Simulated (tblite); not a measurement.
A geometry optimisation, step by step.

Compound: C5H6F3PSi.
Numbering: `[CH2:1]=[CH:2]/[C:3]([SiH3:4])=[P:5]\[C:6]([F:7])=[C:8]([F:9])[F:10]` (hydrogens: H11, H12 on C1; H13 on C2; H14, H15, H16 on Si4)

Computed with GFN2-xTB (tblite), gas phase: L-BFGS steps from a force-field or distance-geometry start until the largest atomic force falls under 0.01 eV/Å. 6 of its 148 geometries are shown.

Step 0: E = -873.0576 eV, largest atomic force 2.492 eV/Å
```
atom  x, y, z in Å  |  force x, y, z in eV/Å
C1     -1.965   -1.680    0.388   -1.705  -0.614  -0.131
C2     -0.796   -1.081    0.412    1.086   0.275   0.173
C3     -0.579    0.322    0.113    0.094  -2.031   0.483
Si4    -2.054    1.351   -0.366   -0.394   1.069   0.175
P5      0.932    1.021    0.175    1.002   2.247  -0.397
C6      2.401    0.000    0.634   -0.641  -0.817   0.077
F7      2.259   -1.177    1.304    0.410   0.409  -0.220
C8      3.619    0.461    0.301   -0.448  -0.466   0.256
F9      3.676    1.641   -0.371    0.853  -1.350   0.695
F10     4.735   -0.252    0.618   -0.713   1.490  -0.716
H11    -2.896   -1.154    0.122    0.628  -0.319   0.132
H12    -2.102   -2.736    0.629    0.187   0.416  -0.075
H13     0.084   -1.658    0.704   -0.257   0.096  -0.116
H14    -3.056    1.204    0.693   -0.082  -0.062  -0.040
H15    -1.738    2.782   -0.424    0.161  -0.089   0.015
H16    -2.527    0.966   -1.675   -0.178  -0.253  -0.313
```

Step 29: E = -873.5673 eV, largest atomic force 0.057 eV/Å
```
atom  x, y, z in Å  |  force x, y, z in eV/Å
C1     -1.925   -1.726    0.378   -0.008   0.007  -0.008
C2     -0.742   -1.111    0.429    0.031   0.021  -0.008
C3     -0.560    0.284    0.151   -0.008   0.019  -0.008
Si4    -2.041    1.387   -0.330    0.029  -0.026   0.005
P5      0.885    1.174    0.142    0.016   0.039   0.002
C6      2.265    0.042    0.594    0.012  -0.025   0.033
F7      2.130   -1.100    1.300   -0.039  -0.029   0.023
C8      3.510    0.427    0.306    0.009   0.010  -0.001
F9      3.769    1.542   -0.362    0.000   0.006  -0.036
F10     4.627   -0.216    0.600    0.006   0.002   0.005
H11    -2.828   -1.202    0.120   -0.055   0.003  -0.013
H12    -2.015   -2.776    0.592   -0.015  -0.034   0.003
H13     0.119   -1.704    0.694    0.051   0.001  -0.007
H14    -3.091    1.300    0.687   -0.010  -0.003   0.027
H15    -1.543    2.757   -0.425   -0.008   0.012  -0.017
H16    -2.569    0.931   -1.619   -0.011  -0.003   0.000
```

Step 59: E = -873.6028 eV, largest atomic force 0.058 eV/Å
```
atom  x, y, z in Å  |  force x, y, z in eV/Å
C1     -1.758   -1.752    0.227    0.014  -0.012   0.035
C2     -0.612   -1.069    0.227   -0.014   0.015   0.005
C3     -0.543    0.359    0.112    0.019   0.052  -0.009
Si4    -2.080    1.411   -0.276   -0.036   0.037   0.002
P5      0.847    1.309    0.298    0.048   0.033   0.005
C6      2.167    0.123    0.817    0.002   0.023  -0.013
F7      1.957   -0.750    1.821    0.011  -0.009   0.007
C8      3.397    0.272    0.330   -0.004  -0.014  -0.003
F9      3.642    1.130   -0.654    0.019   0.009  -0.020
F10     4.498   -0.384    0.661   -0.030  -0.029   0.023
H11    -2.711   -1.255    0.159    0.010  -0.036   0.001
H12    -1.769   -2.824    0.318   -0.015  -0.010  -0.006
H13     0.321   -1.613    0.315   -0.017  -0.010  -0.018
H14    -2.901    1.517    0.934   -0.016  -0.039  -0.009
H15    -1.607    2.736   -0.674   -0.001  -0.007   0.004
H16    -2.855    0.800   -1.359    0.010  -0.004  -0.004
```

Step 88: E = -873.6176 eV, largest atomic force 0.029 eV/Å
```
atom  x, y, z in Å  |  force x, y, z in eV/Å
C1     -1.664   -1.727    0.246   -0.004   0.001   0.025
C2     -0.551   -0.995    0.175   -0.011  -0.007  -0.011
C3     -0.533    0.439    0.094    0.004  -0.005  -0.004
Si4    -2.127    1.415   -0.267    0.017  -0.001  -0.010
P5      0.852    1.399    0.290   -0.003   0.003   0.007
C6      2.129    0.173    0.828    0.025   0.012   0.007
F7      1.870   -0.610    1.896   -0.011   0.000   0.012
C8      3.360    0.173    0.324   -0.011  -0.012  -0.015
F9      3.684    0.925   -0.722    0.000   0.001   0.001
F10     4.388   -0.568    0.709   -0.015   0.014  -0.007
H11    -2.641   -1.275    0.274   -0.004  -0.002  -0.001
H12    -1.625   -2.801    0.306    0.001   0.001  -0.011
H13     0.403   -1.510    0.167   -0.005   0.011   0.006
H14    -2.992    1.384    0.917    0.010  -0.011  -0.005
H15    -1.744    2.791   -0.580    0.011  -0.009   0.014
H16    -2.815    0.795   -1.402   -0.004   0.003  -0.008
```

Step 118: E = -873.6197 eV, largest atomic force 0.016 eV/Å
```
atom  x, y, z in Å  |  force x, y, z in eV/Å
C1     -1.665   -1.725    0.265    0.000  -0.004  -0.012
C2     -0.551   -0.996    0.190    0.005   0.000   0.002
C3     -0.531    0.438    0.103    0.000  -0.002   0.004
Si4    -2.119    1.411   -0.281    0.002  -0.001  -0.002
P5      0.848    1.403    0.309   -0.005   0.006   0.002
C6      2.132    0.182    0.843    0.001   0.003   0.000
F7      1.889   -0.582    1.928    0.001  -0.001  -0.003
C8      3.348    0.167    0.305   -0.012  -0.008  -0.006
F9      3.644    0.905   -0.760    0.003  -0.001   0.000
F10     4.384   -0.572    0.669   -0.004   0.003   0.000
H11    -2.642   -1.271    0.284    0.007  -0.006   0.002
H12    -1.629   -2.799    0.328   -0.001   0.004   0.000
H13     0.403   -1.510    0.189   -0.002  -0.004   0.013
H14    -3.042    1.310    0.854    0.003  -0.001   0.007
H15    -1.728    2.803   -0.493   -0.005   0.009  -0.006
H16    -2.748    0.846   -1.477    0.007   0.003   0.000
```

Step 147: E = -873.6215 eV, largest atomic force 0.008 eV/Å
```
atom  x, y, z in Å  |  force x, y, z in eV/Å
C1     -1.637   -1.725    0.225   -0.004  -0.007  -0.002
C2     -0.533   -0.978    0.245   -0.002  -0.002  -0.001
C3     -0.527    0.456    0.153    0.000   0.001   0.000
Si4    -2.112    1.414   -0.277   -0.006   0.003   0.000
P5      0.837    1.435    0.385    0.001   0.005  -0.005
C6      2.132    0.210    0.890    0.000   0.005  -0.004
F7      1.944   -0.497    2.023    0.006  -0.002   0.002
C8      3.298    0.127    0.259    0.002  -0.004   0.003
F9      3.532    0.811   -0.856    0.002  -0.004   0.001
F10     4.338   -0.631    0.574    0.001   0.002   0.002
H11    -2.620   -1.290    0.151   -0.005   0.006   0.000
H12    -1.588   -2.797    0.297    0.001  -0.006  -0.001
H13     0.424   -1.478    0.333    0.005   0.003   0.003
H14    -3.079    1.273    0.816    0.001  -0.002   0.000
H15    -1.740    2.817   -0.449    0.000  -0.006   0.001
H16    -2.676    0.863   -1.512   -0.003   0.006   0.000
```

Q: Summarise the path.

A: The energy falls by 13.01 kcal/mol from step 0 to step 147; nine tenths of that is first reached at step 25. It falls at every step. The largest force goes from 2.492 to 0.008 eV/Å. Among the bonds C3–Si4 changes most, from 1.861 to 1.901 Å; the atoms move by 0.504 Å rms after alignment.

Q: Follow the three bonds and two angles with the largest change from start to end.

A: 
```json
{"step": "0", "E above end (kcal/mol)": "13.01", "largest force (eV/Å)": "2.492", "C3–Si4 (Å)": "1.861", "C8–F10 (Å)": "1.362", "C8–F9 (Å)": "1.359", "C3–P5–C6 (°)": "119.9", "F9–C8–F10 (°)": "122.3"}
{"step": "6", "E above end (kcal/mol)": "2.47", "largest force (eV/Å)": "0.252", "C3–Si4 (Å)": "1.908", "C8–F10 (Å)": "1.324", "C8–F9 (Å)": "1.326", "C3–P5–C6 (°)": "111.0", "F9–C8–F10 (°)": "110.0"}
{"step": "13", "E above end (kcal/mol)": "1.53", "largest force (eV/Å)": "0.126", "C3–Si4 (Å)": "1.913", "C8–F10 (Å)": "1.322", "C8–F9 (Å)": "1.327", "C3–P5–C6 (°)": "108.5", "F9–C8–F10 (°)": "110.8"}
{"step": "19", "E above end (kcal/mol)": "1.35", "largest force (eV/Å)": "0.070", "C3–Si4 (Å)": "1.905", "C8–F10 (Å)": "1.323", "C8–F9 (Å)": "1.326", "C3–P5–C6 (°)": "108.0", "F9–C8–F10 (°)": "110.8"}
{"step": "26", "E above end (kcal/mol)": "1.28", "largest force (eV/Å)": "0.060", "C3–Si4 (Å)": "1.907", "C8–F10 (Å)": "1.323", "C8–F9 (Å)": "1.326", "C3–P5–C6 (°)": "108.2", "F9–C8–F10 (°)": "110.9"}
{"step": "32", "E above end (kcal/mol)": "1.22", "largest force (eV/Å)": "0.048", "C3–Si4 (Å)": "1.906", "C8–F10 (Å)": "1.323", "C8–F9 (Å)": "1.326", "C3–P5–C6 (°)": "108.3", "F9–C8–F10 (°)": "110.8"}
{"step": "38", "E above end (kcal/mol)": "1.14", "largest force (eV/Å)": "0.103", "C3–Si4 (Å)": "1.912", "C8–F10 (Å)": "1.324", "C8–F9 (Å)": "1.327", "C3–P5–C6 (°)": "108.0", "F9–C8–F10 (°)": "110.6"}
{"step": "45", "E above end (kcal/mol)": "0.84", "largest force (eV/Å)": "0.135", "C3–Si4 (Å)": "1.905", "C8–F10 (Å)": "1.323", "C8–F9 (Å)": "1.327", "C3–P5–C6 (°)": "106.4", "F9–C8–F10 (°)": "110.8"}
{"step": "51", "E above end (kcal/mol)": "0.57", "largest force (eV/Å)": "0.127", "C3–Si4 (Å)": "1.900", "C8–F10 (Å)": "1.323", "C8–F9 (Å)": "1.331", "C3–P5–C6 (°)": "105.2", "F9–C8–F10 (°)": "111.2"}
{"step": "58", "E above end (kcal/mol)": "0.44", "largest force (eV/Å)": "0.054", "C3–Si4 (Å)": "1.903", "C8–F10 (Å)": "1.323", "C8–F9 (Å)": "1.329", "C3–P5–C6 (°)": "105.0", "F9–C8–F10 (°)": "110.6"}
{"step": "64", "E above end (kcal/mol)": "0.36", "largest force (eV/Å)": "0.055", "C3–Si4 (Å)": "1.906", "C8–F10 (Å)": "1.323", "C8–F9 (Å)": "1.330", "C3–P5–C6 (°)": "104.5", "F9–C8–F10 (°)": "110.8"}
{"step": "70", "E above end (kcal/mol)": "0.26", "largest force (eV/Å)": "0.050", "C3–Si4 (Å)": "1.901", "C8–F10 (Å)": "1.324", "C8–F9 (Å)": "1.328", "C3–P5–C6 (°)": "104.1", "F9–C8–F10 (°)": "110.8"}
{"step": "77", "E above end (kcal/mol)": "0.17", "largest force (eV/Å)": "0.045", "C3–Si4 (Å)": "1.902", "C8–F10 (Å)": "1.324", "C8–F9 (Å)": "1.328", "C3–P5–C6 (°)": "103.5", "F9–C8–F10 (°)": "110.7"}
{"step": "83", "E above end (kcal/mol)": "0.11", "largest force (eV/Å)": "0.030", "C3–Si4 (Å)": "1.903", "C8–F10 (Å)": "1.324", "C8–F9 (Å)": "1.328", "C3–P5–C6 (°)": "103.0", "F9–C8–F10 (°)": "110.8"}
{"step": "89", "E above end (kcal/mol)": "0.09", "largest force (eV/Å)": "0.024", "C3–Si4 (Å)": "1.902", "C8–F10 (Å)": "1.324", "C8–F9 (Å)": "1.328", "C3–P5–C6 (°)": "102.8", "F9–C8–F10 (°)": "110.8"}
{"step": "96", "E above end (kcal/mol)": "0.07", "largest force (eV/Å)": "0.024", "C3–Si4 (Å)": "1.901", "C8–F10 (Å)": "1.325", "C8–F9 (Å)": "1.329", "C3–P5–C6 (°)": "102.7", "F9–C8–F10 (°)": "110.9"}
{"step": "102", "E above end (kcal/mol)": "0.06", "largest force (eV/Å)": "0.021", "C3–Si4 (Å)": "1.901", "C8–F10 (Å)": "1.324", "C8–F9 (Å)": "1.328", "C3–P5–C6 (°)": "102.6", "F9–C8–F10 (°)": "110.9"}
{"step": "109", "E above end (kcal/mol)": "0.05", "largest force (eV/Å)": "0.013", "C3–Si4 (Å)": "1.901", "C8–F10 (Å)": "1.324", "C8–F9 (Å)": "1.328", "C3–P5–C6 (°)": "102.7", "F9–C8–F10 (°)": "110.8"}
{"step": "115", "E above end (kcal/mol)": "0.05", "largest force (eV/Å)": "0.021", "C3–Si4 (Å)": "1.902", "C8–F10 (Å)": "1.324", "C8–F9 (Å)": "1.329", "C3–P5–C6 (°)": "102.9", "F9–C8–F10 (°)": "110.9"}
{"step": "121", "E above end (kcal/mol)": "0.04", "largest force (eV/Å)": "0.016", "C3–Si4 (Å)": "1.901", "C8–F10 (Å)": "1.324", "C8–F9 (Å)": "1.329", "C3–P5–C6 (°)": "102.9", "F9–C8–F10 (°)": "110.8"}
{"step": "128", "E above end (kcal/mol)": "0.03", "largest force (eV/Å)": "0.020", "C3–Si4 (Å)": "1.901", "C8–F10 (Å)": "1.324", "C8–F9 (Å)": "1.329", "C3–P5–C6 (°)": "102.8", "F9–C8–F10 (°)": "111.0"}
{"step": "134", "E above end (kcal/mol)": "0.03", "largest force (eV/Å)": "0.023", "C3–Si4 (Å)": "1.901", "C8–F10 (Å)": "1.324", "C8–F9 (Å)": "1.329", "C3–P5–C6 (°)": "102.8", "F9–C8–F10 (°)": "110.8"}
{"step": "141", "E above end (kcal/mol)": "0.00", "largest force (eV/Å)": "0.016", "C3–Si4 (Å)": "1.901", "C8–F10 (Å)": "1.324", "C8–F9 (Å)": "1.329", "C3–P5–C6 (°)": "102.6", "F9–C8–F10 (°)": "110.8"}
{"step": "147", "E above end (kcal/mol)": "0.00", "largest force (eV/Å)": "0.008", "C3–Si4 (Å)": "1.901", "C8–F10 (Å)": "1.324", "C8–F9 (Å)": "1.329", "C3–P5–C6 (°)": "102.6", "F9–C8–F10 (°)": "110.9"}
```

What follows is the cost of the whole relaxation. The run took 1.3 s of wall time on Arm Neoverse V1, one thread, shared host.
